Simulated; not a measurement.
# Molecular dynamics of C₂H₈FIn

The input (input.yaml):

```yaml
crystal:
  periodic: [false, false, false]
  atoms:
    - { symbol: In, position_ang: [-0.001537, 0.039719, 0.039886] }
    - { symbol: H, position_ang: [1.326773, 0.639759, 1.448089] }
    - { symbol: C, position_ang: [0.206309, 1.387713, -1.603808] }
    - { symbol: C, position_ang: [-1.363314, -1.288719, 1.01107] }
    - { symbol: H, position_ang: [1.845538, -0.10823, 0.997414] }
    - { symbol: F, position_ang: [2.014219, -0.983309, 0.207027] }
    - { symbol: H, position_ang: [-0.485707, 1.150378, -2.412134] }
    - { symbol: H, position_ang: [1.228218, 1.324105, -1.978079] }
    - { symbol: H, position_ang: [0.020713, 2.412868, -1.279519] }
    - { symbol: H, position_ang: [-1.963667, -0.75189, 1.747394] }
    - { symbol: H, position_ang: [-0.790292, -2.059852, 1.525749] }
    - { symbol: H, position_ang: [-2.037351, -1.762543, 0.297011] }
magnetization:
  spin_polarized: true
basis:
  gaussian: { orbitals: def2-mTZVP }
hamiltonian:
  xc: pbe0
  dispersion: d4
md:
  timestep: 0.5
  n_steps: 198
  ensemble: nve
  temperature: 300.0
  initial_velocities: maxwell_boltzmann
  seed: 5337
```

Launched with:

```bash
$ dft run input.yaml --threads 4 --pin off --max-ram 5120MiB --backend cpu --events-out ev --progress --plain --runs-dir out
```

It starts at the highest image of a converged band, a first-order saddle point between two minima.

Output, in part (step lines, the closing report, with atoms numbered from 0):

```
md step     0: t =     0.00 fs  T =   300.0 K  F+E_penalty+E_count = -10090.88833851 eV  E_kin = 0.387780 eV  conserved = -10090.50055851 eV  (29 SCF iters)
md step    33: t =    16.50 fs  T =   281.5 K  F+E_penalty+E_count = -10090.86363628 eV  E_kin = 0.363803 eV  conserved = -10090.49983281 eV  (32 SCF iters)
md step    34: t =    17.00 fs  T =   279.9 K  F+E_penalty+E_count = -10090.86125171 eV  E_kin = 0.361839 eV  conserved = -10090.49941224 eV  (33 SCF iters)
md step    35: t =    17.50 fs  T =   281.0 K  F+E_penalty+E_count = -10090.86221268 eV  E_kin = 0.363239 eV  conserved = -10090.49897417 eV  (32 SCF iters)
md step    36: t =    18.00 fs  T =   289.9 K  F+E_penalty+E_count = -10090.87344984 eV  E_kin = 0.374733 eV  conserved = -10090.49871729 eV  (28 SCF iters)
md step    37: t =    18.50 fs  T =   309.7 K  F+E_penalty+E_count = -10090.89902836 eV  E_kin = 0.400289 eV  conserved = -10090.49873967 eV  (27 SCF iters)
md step    38: t =    19.00 fs  T =   340.1 K  F+E_penalty+E_count = -10090.93862667 eV  E_kin = 0.439620 eV  conserved = -10090.49900694 eV  (28 SCF iters)
[... lines left out ...]
Total energy: -10091.48434119 eV, -370.8552092849 hartree
Atom 0 at     0.019090    -0.073397    -0.054125 Å, force     0.720424    -0.477805     0.102203 eV/Å
Atom 1 at     2.788099     4.442141     3.952307 Å, force     0.740716    -1.103353     0.346938 eV/Å
Atom 2 at     0.200065     1.676779    -1.275964 Å, force    -0.667807     0.849248     0.924355 eV/Å
Atom 3 at    -1.355679    -1.032344     1.274276 Å, force     0.012631     0.519610    -0.668968 eV/Å
Atom 4 at     3.213599     3.808343     4.151266 Å, force    -0.741596     1.102409    -0.348194 eV/Å
Atom 5 at     1.743072    -1.176510    -0.021501 Å, force    -0.636726     0.483035    -0.094538 eV/Å
Atom 6 at     0.503059     1.452266    -2.290963 Å, force     0.013936     0.109775    -0.149121 eV/Å
Atom 7 at     0.934574     2.317930    -0.772726 Å, force     0.298851    -0.255793    -0.307095 eV/Å
Atom 8 at    -0.722234     2.305633    -1.223277 Å, force     0.438007    -0.748074    -0.419810 eV/Å
Atom 9 at    -2.115123    -1.513960     0.659879 Å, force     0.044343    -0.409633     0.231347 eV/Å
Atom 10 at    -1.848511    -0.283029     1.852950 Å, force    -0.544962     0.754677     0.350150 eV/Å
Atom 11 at    -0.864840    -1.657933     1.989440 Å, force     0.322182    -0.824096     0.032732 eV/Å
Dipole moment:    -0.721062     0.491530    -0.018837 e Å
```

The steps, from the saved trajectory:

```tsv
time (fs)	T (K)	potential energy less start (eV)	conserved less start (meV/atom)
0	300	0.000	0.00
3	189	0.145	0.15
6	179	0.158	0.07
9	203	0.126	0.11
12	256	0.058	0.08
15	262	0.049	0.07
18	290	0.015	0.15
21	488	-0.242	0.02
24	555	-0.329	0.07
27	595	-0.380	0.06
30	626	-0.420	0.17
33	786	-0.628	-0.01
36	789	-0.632	0.01
39	719	-0.540	0.09
42	708	-0.526	0.10
45	656	-0.459	0.11
48	574	-0.354	0.00
51	478	-0.229	0.09
54	597	-0.383	0.07
57	697	-0.512	0.12
60	730	-0.555	0.07
63	747	-0.577	0.03
66	800	-0.645	0.02
69	758	-0.591	0.08
72	620	-0.412	0.15
75	581	-0.362	0.07
78	613	-0.405	0.00
81	573	-0.352	0.04
84	497	-0.253	0.14
87	557	-0.331	0.12
90	676	-0.486	0.02
93	697	-0.513	0.02
96	687	-0.500	0.08
99	762	-0.596	0.11
```

All steps were run. The conserved energy stayed within 0.17 meV per atom of its start (net change 0.11 meV per atom), so the integration is sound. The kinetic energy rose, since the run started high on the potential surface and went downhill. It ends in pieces (C2H6FIn + H2), so much of that is their flight and rotation, not heat. A run of 0.099 ps of so small a system gives no equilibrium averages. The orbitals were unrestricted but ended closed-shell.

Between its relaxed ends the band would form In1–F6, H2–H5 and break In1–H2, H5–F6. These pairs go: In1–F6 2.27 → 2.05 Å, H2–H5 1.02 → 0.79 Å, In1–H2 2.03 → 6.64 Å, H5–F6 1.19 → 6.67 Å. In the last frame they stand as after the step (other bonds may differ from the relaxed reactants and products). Also parted: In1–H5 2.09 → 6.55 Å. It ends as C2H6FIn + H2. Pairs count as bonded within 1.25 times the sum of covalent radii (0.12 Å more for H–H).

Last frame:

```xyz
12
Properties=species:S:1:pos:R:3
In 0.019 -0.073 -0.054
H 2.788 4.442 3.952
C 0.200 1.677 -1.276
C -1.356 -1.032 1.274
H 3.214 3.808 4.151
F 1.743 -1.177 -0.021
H 0.503 1.452 -2.291
H 0.935 2.318 -0.773
H -0.722 2.306 -1.223
H -2.115 -1.514 0.660
H -1.849 -0.283 1.853
H -0.865 -1.658 1.989
```

The run took 17 min on 4 threads of Arm Neoverse N1, on a shared host, peak memory 0.39 GiB.
